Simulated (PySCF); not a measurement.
C3H8OSi (SMILES C=C[SiH2]OC), singlet, geometry from GFN2-xTB. Base run: PBE/6-31G, polarisability (PySCF).

Here is a job for PySCF.
```python
from pyscf import gto, scf, dft
from pyscf.prop import polarizability

mol = gto.M(
    atom='''
Si    0.063241   -0.791834    0.399344
C    -1.723418   -0.344935    0.048452
C    -2.144874    0.765026   -0.535188
O     0.891212    0.479847   -0.175371
C     2.268885    0.681569   -0.177199
H     0.304413   -0.973178    1.838665
H     0.456677   -2.032323   -0.285559
H    -2.455161   -1.079117    0.362065
H    -3.190000    0.972178   -0.713389
H    -1.448092    1.519283   -0.861318
H     2.664803    0.686483    0.841604
H     2.470405    1.646848   -0.644045
H     2.778333   -0.103232   -0.742252
''',
    basis='6-31g',
    charge=0,
    spin=0,
    verbose=4,
)

mf = dft.RKS(mol)
mf.xc = 'pbe'
mf.kernel()
alpha = mf.Polarizability().polarizability()[2, 2]
print('alpha_zz =', alpha)
```

The base run was repeated with changes; each row names its change, and settings that it needs were set with it.

```
change                                         alpha_zz (bohr³)  basis functions  core-seconds (rough)
---------------------------------------------  ----------------  ---------------  --------------------
base                                                      43.77               65                    30
functional = lda,vwn                                      44.33               65                    20
basis = cc-pVDZ                                           48.32              114                    60
functional = camb3lyp                                     42.59               65                    70
finite field (a.u.) = 2e-4; conv_tol = 1e-11              43.77               65                    30
basis = def2-SVP                                          48.13              114                    60
finite field (a.u.) = 2e-4; conv_tol = 1e-6               44.01               65                    20
finite field (a.u.) = 0.001; conv_tol = 1e-11             43.77               65                    30
basis = STO-3G                                            21.40               37                    20
finite field (a.u.) = 0.05; conv_tol = 1e-11              43.98               65                    40
functional = pbe0                                         43.06               65                    20
finite field (a.u.) = 0.005; conv_tol = 1e-11             43.77               65                    20
```

Finite-field rows take the second difference of the energy in a field along z; a small field with loose convergence shows SCF noise divided by the square of the field, and a large one adds hyperpolarisability.
